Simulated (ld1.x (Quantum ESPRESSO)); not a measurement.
**Scattering properties, PAW potential for Tm (Z = 69)**

* Element: Tm (Z = 69)
* Generator: ld1.x (Quantum ESPRESSO) 7.5
* Type: PAW
* Functional: PBE
* Relativity: scalar-relativistic
* Frozen core: [Kr] 4d10 4f12
* Valence charge: 11
* Reference configuration: 5s2 5p6 5d1 6s1 6p0 (charge +1)
* Partial waves: 5s (bound): rcut 2.10, rcutus 2.40 bohr; 6s (bound): rcut 2.10, rcutus 2.40 bohr; 5p (bound): rcut 2.05, rcutus 2.30 bohr; 6p (bound, empty): rcut 2.05, rcutus 2.30 bohr; 5d (bound): rcut 2.00, rcutus 2.30 bohr; 5d channel at 0.05 Ry: rcut 2.00, rcutus 2.30 bohr
* Local potential: all-electron potential smoothed inside 2.15 bohr (lloc = -1)
* Core correction: Bessel-smoothed model core, default radius (core density twice the valence density)
* Augmentation charge: BESSEL, radius 1.50 bohr

The phase is arctan(r·u′/u) with u = r·R(r), unwrapped; energies in Ry, scanned from -7 to 5 Ry. A pole is an energy at which the radial function vanishes at the test radius. The pseudo phase is shifted by a multiple of π to meet the all-electron one at the reference energy, and phase errors are pseudo minus all-electron; the curves can meet again beyond the range given. Levels narrower than the energy grid can be missing from the lists of poles.

| channel | radius (bohr) | reference energy (Ry) | poles, all-electron | poles, pseudo | unbroken range about the reference energy with phases within 0.05 rad | phase error 1 Ry above the reference energy (rad) |
| --- | --- | --- | --- | --- | --- | --- |
| s | 2.61 | -0.73 | -4.66, 2.84 | -4.66, 2.97 | the whole range | +0.004 |
| p | 2.61 | -0.44 | -2.50, 4.54 | -2.49, 2.24 | -0.6 to 0.0 | -0.691 |
| d | 2.61 | -0.59 | 0.41 | 0.41 | below 2.9 | +0.000 |

The ghost test of this file was not conclusive. Its overlap operator is not positive definite in a basis up to 400 Ry (lowest eigenvalue p -8.45), so the file is unfit for use: the generalised eigenproblem breaks down once the basis is large enough, and its test numbers describe a broken file.

Phases in the s channel:

| E (Ry) | all-electron | pseudo |
| --- | --- | --- |
| -7.00 | 1.400 | 1.401 |
| -6.48 | 1.389 | 1.389 |
| -5.96 | 1.373 | 1.373 |
| -5.44 | 1.344 | 1.344 |
| -4.92 | 1.168 | 1.169 |
| -4.40 | -1.712 | -1.712 |
| -3.88 | -1.772 | -1.772 |
| -3.36 | -1.808 | -1.807 |
| -2.84 | -1.847 | -1.846 |
| -2.32 | -1.899 | -1.899 |
| -1.80 | -1.980 | -1.980 |
| -1.28 | -2.129 | -2.129 |
| -0.76 | -2.477 | -2.477 |
| -0.24 | -3.344 | -3.342 |
| 0.28 | -4.117 | -4.113 |
| 0.80 | -4.413 | -4.408 |
| 1.32 | -4.547 | -4.542 |
| 1.84 | -4.624 | -4.618 |
| 2.36 | -4.676 | -4.669 |
| 2.88 | -4.715 | -4.707 |
| 3.40 | -4.749 | -4.738 |
| 3.92 | -4.781 | -4.766 |
| 4.44 | -4.814 | -4.793 |
| 4.96 | -4.852 | -4.821 |

Run time: the calculation behind this took 3.5 s (wall time) on one thread (processor not recorded).
